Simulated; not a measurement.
Reactions of AlB2H5O, SMILES `B[O][AlH][BH2]`.

Computed with an electronic-structure code on PBE0-D4/def2-TZVP structures; ΔE is electronic, products minus reactants. CCSD(T)/CBS is the MP2 limit (def2-TZVPP, def2-QZVPP) plus CCSD(T) − MP2 in def2-TZVPP, frozen cores. This one scheme is used for every species. Functionals use def2-TZVPP. Elements past krypton have def2 core potentials. For Ge, Sn outer-core shells are correlated without core-valence functions, which leaves a few kJ/mol of doubt a bond. Scalar relativity is left out up to krypton. One conformer a species, not always the lowest. Close contacts that the SMILES don't draw, and that count in the energies: O···B 1.66 Å in `BC(O)O`.

```csv
reaction,ωB97M-V (kJ/mol),B2PLYP (kJ/mol),ωB97X-V (kJ/mol)
`B[O][AlH][BH2]` + `CN[SiH3]` → `[BH2][AlH][N](C)[SiH3]` + `BO`,38,45,41
`B[O][AlH][BH2]` + CH₃SH → `B[O][AlH][CH2]S` + BH₃,-30,-25,-24
`B[O][AlH][BH2]` + `[SiH3][GeH]1[CH2][O]1` → `[BH2][GeH]1[CH2][O]1` + `[BH2][AlH][O][SiH3]`,56,50,56
`B[O][AlH][BH2]` + `CB(C)CN` → `BCB(C)C` + `B[O][AlH][NH2]`,-236,-237,-227
`B[O][AlH][BH2]` + `[CH3][SnH2][CH3]` → `B[CH2][SnH2][CH3]` + `[BH2][AlH][OH]`,106,112,109
`B[O][AlH][BH2]` + `NC(F)S` → `BNC(F)S` + `[BH2][AlH][OH]`,4,8,6
`B[O][AlH][BH2]` + `CO[Si](C)(O)F` → `B[Si](O)(F)OC` + `B[O][AlH][CH3]`,5,3,5
`B[O][AlH][BH2]` + `O[SiH](O)[SiH3]` → `BO[SiH](O)[SiH3]` + `[BH2][AlH][OH]`,5,8,5
`B[O][AlH][BH2]` + `OCO` → `BC(O)O` + `[BH2][AlH][OH]`,147,157,151
`B[O][AlH][BH2]` + `FC[SiH2]F` → `BC(F)[SiH2]F` + `[BH2][AlH][OH]`,122,129,123
```

Q: Give the CCSD(T)/CBS values in the same order. (Best estimate.)

A: the program gave: 37, -27, 47, -235, 101, 2, 5, 3, 152, 123 kJ/mol.

Largest T1 diagnostic: 0.018, for `[BH2][GeH]1[CH2][O]1`.

Wall times of runs on species here (4 to 15 atoms): PBE0-D4/def2-TZVPP single point (27 runs), 0.35 to 5.5 s each on 2 to 4 threads, plus one NVIDIA H100 GPU for one of the runs; PBE0-D4/def2-TZVP vibrational analysis (17 runs), 3.5 s to 3.2 min each on 2 to 4 threads, plus one NVIDIA H100 GPU for one of the runs. They ran on various AMD EPYC, Arm Neoverse and Intel Xeon processors (where recorded). Some hosts and some GPUs were shared, so the times are rough. The program was a development build.
